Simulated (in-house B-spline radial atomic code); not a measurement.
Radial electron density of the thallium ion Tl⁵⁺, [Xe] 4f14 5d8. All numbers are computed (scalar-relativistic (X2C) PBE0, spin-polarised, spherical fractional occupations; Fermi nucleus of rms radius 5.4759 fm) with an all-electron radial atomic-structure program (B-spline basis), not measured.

Caution: exact exchange at fractional occupations of open shells leaves self-interaction of up to several eV.

One-electron X2C: radii and densities carry no picture-change correction, so inner-shell <1/r> comes out high (for 1s by about 2 % at Z = 33, 5 % at 54, 10 % at 75, 30 % at 118) and <r> low.

Columns: r (bohr), 4πr²n(r) (electrons per bohr), bar.

```
0.000247     3.13 #
0.000304    4.154 #
0.000375    5.504 ##
0.000461    7.229 ##
0.000568    9.484 ###
  0.0007    12.39 ####
0.000862     16.1 #####
 0.00106    20.75 ######
 0.00131    26.71 ########
 0.00161    33.87 ##########
 0.00198    42.54 ############
 0.00244    52.84 ###############
 0.00301    64.62 ###################
 0.00371    77.39 #######################
 0.00457    90.37 ##########################
 0.00563    102.4 ##############################
 0.00693    111.9 #################################
 0.00853    117.3 ##################################
  0.0105    117.4 ##################################
  0.0129    112.5 #################################
  0.0159    104.9 ###############################
  0.0196    99.48 #############################
  0.0242      102 ##############################
  0.0298    115.3 ##################################
  0.0367    135.4 #######################################
  0.0452      151 ############################################
  0.0557    150.3 ############################################
  0.0686    133.9 #######################################
  0.0845    119.3 ###################################
   0.104    124.1 ####################################
   0.128    140.2 #########################################
   0.158    137.2 ########################################
   0.194    106.8 ###############################
   0.239    80.99 ########################
   0.295    85.27 #########################
   0.363    94.93 ############################
   0.447    79.62 #######################
   0.551    49.85 ###############
   0.679    30.76 #########
   0.836    24.49 #######
    1.03    19.88 ######
    1.27    12.85 ####
    1.56    6.343 ##
    1.92    2.316 #
    2.37   0.5874 
    2.92   0.0968 
     3.6 0.008788 
    4.43 0.0003941
```

On this grid the curve has 4 maxima, near 0.0105, 0.0452, 0.128, 0.363 bohr.

The 5d up radial function P(r) = rR(r), positive near the nucleus:

| r (bohr) | P |
| --- | --- |
| 0.00563 | 0.001182 |
| 0.00853 | 0.003467 |
| 0.0129 | 0.00987 |
| 0.0196 | 0.02712 |
| 0.0298 | 0.06889 |
| 0.0452 | 0.1532 |
| 0.0686 | 0.277 |
| 0.104 | 0.3481 |
| 0.158 | 0.1659 |
| 0.239 | -0.2907 |
| 0.363 | -0.4967 |
| 0.551 | 0.06208 |
| 0.836 | 0.8442 |
| 1.27 | 0.96 |
| 1.92 | 0.4934 |
| 2.92 | 0.1059 |
| 4.43 | 0.00659 |

Time and hardware: the run behind this took 1 s of wall time on one thread (processor not recorded).
